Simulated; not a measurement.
Cost and result for the atomization energy of CH4BrFSi, SMILES `FC([SiH3])Br` (8 atoms, 7 bonds).

```xyz
8

F     0.095   -1.145    1.555
C    -0.526   -0.622    0.457
Si    0.503    0.774   -0.329
Br   -0.772   -2.026   -0.877
H    -1.540   -0.334    0.742
H     0.718    1.830    0.695
H    -0.273    1.317   -1.469
H     1.795    0.206   -0.774
```

The species carries charge 0 and has multiplicity 1. Correlated methods include outer-core shells of Br, which these sets cover unevenly. Scalar relativity is left out up to krypton. All single points use the PBE0-D4/def2-TZVP geometry. Program: an electronic-structure code. All runs use 4 threads of an Arm Neoverse V1 on a shared host. Times are those of one run each, without the atoms' runs, and a repeat can differ threefold. Electronic energies, without spin–orbit coupling; frozen cores. CCSD(T)/CBS adds CCSD(T) − MP2 in def2-TZVPP to the MP2 limit, and its time is that of the two runs behind it. T1 = 0.010. With those shells the extrapolation isn't a true limit. B3LYP takes the VWN-RPA correlation (the form of Gaussian; ORCA's B3LYP/G).

CCSD(T)/CBS is a level of theory with its own doubt, some kJ/mol a heavy atom from the limit and from the frozen cores, so smaller differences don't rank the functionals.

```tsv
level	functions	wall time
PBE-D4/def2-TZVPP (with forces)	208	1.9 s
PBE0-D4/def2-TZVPP	208	2.6 s
B3LYP-D4/def2-TZVPP (with forces)	208	3.8 s
r2SCAN-D4/def2-TZVPP (with forces)	208	4 s
B2PLYP/def2-TZVPP	208	4.3 s
ωB97X-V/def2-TZVPP	208	6.5 s
ωB97M-V/def2-TZVPP (with forces)	208	9 s
MP2/def2-QZVPP	393	16 s
CCSD(T)/def2-TZVPP	208	94 s
CCSD(T)/CBS(def2)	–	110 s
```

Task: What atomization energy does each give, and how far from CCSD(T)/CBS? (An estimate is asked.)

Result: the program gave:
```
                             level  atomization (kJ/mol)  difference from CCSD(T)/CBS  per bond
   PBE-D4/def2-TZVPP (with forces)                2532.1                         31.2       4.5
                PBE0-D4/def2-TZVPP                2483.8                        -17.1      -2.4
 B3LYP-D4/def2-TZVPP (with forces)                2483.5                        -17.4      -2.5
r2SCAN-D4/def2-TZVPP (with forces)                2501.5                          0.6       0.1
                 B2PLYP/def2-TZVPP                2455.7                        -45.2      -6.5
                ωB97X-V/def2-TZVPP                2505.0                          4.1       0.6
  ωB97M-V/def2-TZVPP (with forces)                2493.2                         -7.7      -1.1
                    MP2/def2-QZVPP                2506.9                          6.0       0.9
                CCSD(T)/def2-TZVPP                2427.2                        -73.7     -10.5
                 CCSD(T)/CBS(def2)                2500.9                          0.0       0.0
```

In def2-TZVPP, CCSD(T) changes the Hartree–Fock value by +637.5 kJ/mol (the triples alone add +39.7 kJ/mol) and MP2 changes it by +673.9 kJ/mol; breaking electron pairs costs correlation energy, which Hartree–Fock lacks. The D4 term adds +27.3 kJ/mol with B3LYP and +14.0 kJ/mol with PBE0; it sums over pairs of atoms, weighted by their polarisabilities, and B3LYP, whose exchange is more repulsive, gets the larger term. From PBE to PBE0 (25 % exact exchange), in def2-TZVPP and without D4, the atomization energy moves by −45.7 kJ/mol: exact exchange takes away binding that semilocal exchange gives to molecules.
